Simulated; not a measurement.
Mg2+, 10 electrons, occupied as [Ne].

All-electron calculation, non-relativistic Kohn-Sham, BLYP, spin-polarised, spherical densities, point nucleus. Program: a radial shooting solver on a logarithmic mesh with Libxc functionals.

Energy parts (hartree):
part                      energy
total                 -199.24478
kinetic                198.91671
electron-nucleus      -469.90110
Hartree                 87.79652
exchange-correlation   -16.05692

Orbitals (lengths in bohr, moments of r in powers of bohr; r(max) is where P^2 peaks):
orbital	occ.	eigenvalue (hartree)	<r^2>	<1/r>	r(max)
1s	2	-46.99774	0.02309	11.59	0.08537
2s	2	-3.65646	0.5851	2.098	0.5474
2p	6	-2.45307	0.6001	1.965	0.4769

The highest occupied level is 2p at -66.751 eV. For comparison, the ionisation energy in NIST's Atomic Spectra Database is 80.144 eV (measured). In exact Kohn-Sham theory the highest level is minus the ionisation energy, but local and semilocal functionals leave it too shallow, through self-interaction and a potential that decays too fast; potentials with the right tail come closer.

The calculation behind this needed 0.12 s of wall time on one thread (processor not recorded).
